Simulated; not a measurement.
Reactions of C$_{3}$H$_{9}$BS (`CSB(C)C`).

Computed with an electronic-structure code on PBE0-D4/def2-TZVP structures; ΔE is electronic, products minus reactants. CCSD(T)/CBS adds triple-zeta CCSD(T) − MP2 to the extrapolated MP2 energy (def2 sets, frozen cores). This one scheme is used for every species. Functionals use def2-TZVPP. For Ge outer-core shells are correlated without core-valence functions, which leaves a few kJ/mol of doubt a bond. Scalar relativity is left out up to krypton. Each species was taken in one conformer, which may not be the lowest.

| reaction | PBE-D4 (kJ/mol) | MP2/CBS(def2) (kJ/mol) | CCSD(T)/CBS(def2) (kJ/mol) |
| --- | --- | --- | --- |
| `CSB(C)C` + H₂O → `CB(C)O` + CH₃SH | -38 | -34 | -41 |
| `CSB(C)C` + NH₃ → `CB(C)N` + CH₃SH | -30 | -29 | -33 |
| `CSB(C)C` + `NC#CO` → `COC#CN` + `CB(C)S` | 34 | 39 | 34 |
| `CSB(C)C` + `[OH][Ge][SH]` → `C[O][Ge][SH]` + `CB(C)S` | 49 | 59 | 52 |
| `CSB(C)C` + `BC` → `BCB(C)C` + CH₃SH | 80 | 81 | 77 |

Largest T1 diagnostic: 0.015, for `C[O][Ge][SH]`.

Wall times of runs on species here: CCSD(T)/def2-TZVPP single point (13 runs), 0.3 s to 15 min each. They ran on 2 to 4 threads of various AMD EPYC, Arm Neoverse and Intel Xeon processors (where recorded). Some shared hosts; development build.
